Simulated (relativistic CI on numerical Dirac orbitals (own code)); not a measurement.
One change at a time: Rf C

Base calculation: Dirac-Coulomb-Breit CI, separate exchange-only KLI orbitals for each configuration, a model potential for QED, unscaled Slater integrals.

Configuration list (outside the closed core 1s2): 2s²2p, 2s2p², 2p³, 2s²3s, 2s²3p, 2s²3d, 2p²3s, 2p²3p, 2p²3d, 2s2p3s, 2s2p3p, 2s2p3d, 2s²4s, 2s²4p, 2s²4d, 2s²4f. Levels of other configurations are missing.

Variants: (1) Breit term removed; (2) only the first 3 configurations. Shifts of the energy above 2s²2p ²P°1/2, in eV, for the lowest level and the first level of each name with at least 55 % of one term (blank where a level changes its place among those of its configuration and J or its character, or is not in the variant):

```
        Level     Base    Δ(1)  Δ(2)
 2s²2p ²P°1/2      0.0     0.0   0.0
 2s²2p ²P°3/2   7631.5   +77.2  -1.0
  2s2p² ⁴P3/2   7981.1   +12.1  -1.0
  2s2p² ²D5/2   8020.8   +48.3  -0.8
  2s2p² ²D3/2   8153.4   +26.8  -0.3
  2s2p² ²P1/2   8157.1   +11.2  -0.4
  2s2p² ⁴P5/2  15637.4  +109.2  -1.4
  2s2p² ²S1/2  15820.3   +75.1  -1.3
  2s2p² ²P3/2  15821.9   +93.2  -0.8
   2p³ ⁴S°3/2  16206.0   +30.0  -1.2
   2p³ ²D°5/2  16221.8   +59.9  -0.9
   2p³ ²P°1/2  16325.5   +20.2  -0.8
  2s²3s ²S1/2  24992.6  +103.3      
 2s²3p ²P°1/2  25146.2   +85.5      
2s2p3s ⁴P°1/2  25323.5   +40.5      
2s2p3s ⁴P°3/2  25356.3   +61.5      
2s2p3s ²P°1/2  25423.6   +50.0      
 2s2p3p ⁴D1/2  25449.4   +22.8      
 2s²3p ²P°3/2  27403.0  +107.3      
  2s²3d ²D3/2  27481.7  +116.7      
2s2p3d ⁴F°3/2  27797.7   +46.1      
  2s²3d ²D5/2  27986.4  +119.2
```

At this charge energies of transitions that change n are usually good to better than 1 %, and those within a shell (Δn = 0) to a few per cent.

Ionisation energy from the two ground configurations alone: base 43379 eV; Breit term removed 43500.5 eV. The NIST ASD value (theoretical) is 43400 eV.

LS names give the leading component of a level, which can be under half, so a name can repeat, a term be missing and a line seem to break the LS rules.

Time and hardware: 3 timed runs behind this needed 0.08 to 0.82 s of wall time each, on one thread (processor not recorded).
